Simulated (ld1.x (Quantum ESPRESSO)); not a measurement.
**Pseudopotential generation for lutetium: PAW, PW91, scalar-relativistic.**

ld1.x (Quantum ESPRESSO) 7.5 input, shortened:

```
&input
   title='Lu', zed=71., rel=1, dft='PW91', iswitch=3,
   config='[Xe] 4f14 5d0 6s0 6p0'
 /
 &inputp
   pseudotype=3, lpaw=.true., tm=.true., lloc=-1, rcloc=0.60,
   nlcc=.true., new_core_ps=.true., rcore=0.70,
   which_augfun='BESSEL', rmatch_augfun=0.50
 /
8
5S  1  0   2.00   0.00  1.50  1.55  0.0
6S  2  0   0.00   0.00  1.50  1.55  0.0
5P  2  1   6.00   0.00  1.75  1.95  0.0
6P  3  1   0.00   0.00  1.75  1.95  0.0
5D  3  2   0.00   0.00  1.95  2.70  0.0
5D  3  2   0.00   1.30  1.95  2.70  0.0
4F  4  3  14.00   0.00  0.50  0.70  0.0
4F  4  3   0.00  -2.35  0.50  0.70  0.0
 &test
   configts(1)='4f14 5s2 5p6 5d0 6s0 6p0'
 /
```

All-electron outer shells of the reference configuration (PW91, scalar-relativistic, ld1.x):

```json
{"shell": "4p", "level (eV)": "-384.82", "outermost node (bohr)": "0.25", "outermost maximum (bohr)": "0.47"}
{"shell": "4d", "level (eV)": "-218.60", "outermost node (bohr)": "0.23", "outermost maximum (bohr)": "0.48"}
{"shell": "5s", "level (eV)": "-87.81", "outermost node (bohr)": "0.57", "outermost maximum (bohr)": "1.04"}
{"shell": "5p", "level (eV)": "-58.06", "outermost node (bohr)": "0.61", "outermost maximum (bohr)": "1.19"}
{"shell": "4f", "level (eV)": "-36.31", "outermost node (bohr)": "–", "outermost maximum (bohr)": "0.47"}
{"shell": "5d", "level (eV)": "-25.22", "outermost node (bohr)": "0.68", "outermost maximum (bohr)": "1.65"}
{"shell": "6s", "level (eV)": "-24.76", "outermost node (bohr)": "1.38", "outermost maximum (bohr)": "2.65"}
{"shell": "6p", "level (eV)": "-18.34", "outermost node (bohr)": "1.64", "outermost maximum (bohr)": "3.16"}
```

Task: Does the generator finish with these settings?

Result: Yes, a potential is produced and its reference levels are reproduced.

Task: What does a ghost test show?

Result: Ghost state, extra bound levels that the all-electron valence spectrum of the same l lacks: d at -66.3 eV (s, p not tested). A true bound ghost makes a file unfit for plane-wave use.

Task: Is the overlap operator S = 1 + Σ q|β⟩⟨β| positive definite (Bessel basis up to 400 Ry)?

Result: No: its lowest eigenvalue is -0.318, in the p channel, so the generalised eigenproblem breaks down once the basis is large enough.

Test run stopped at test 1 of 7 (negative rho).

Its overlap operator is not positive definite in a basis up to 400 Ry (lowest eigenvalue s -0.21, p -0.32), so the file is unfit for use: the generalised eigenproblem breaks down once the basis is large enough, and its test numbers describe a broken file.

The calculation behind this needed 1.5 s (wall time) on one thread (processor not recorded).
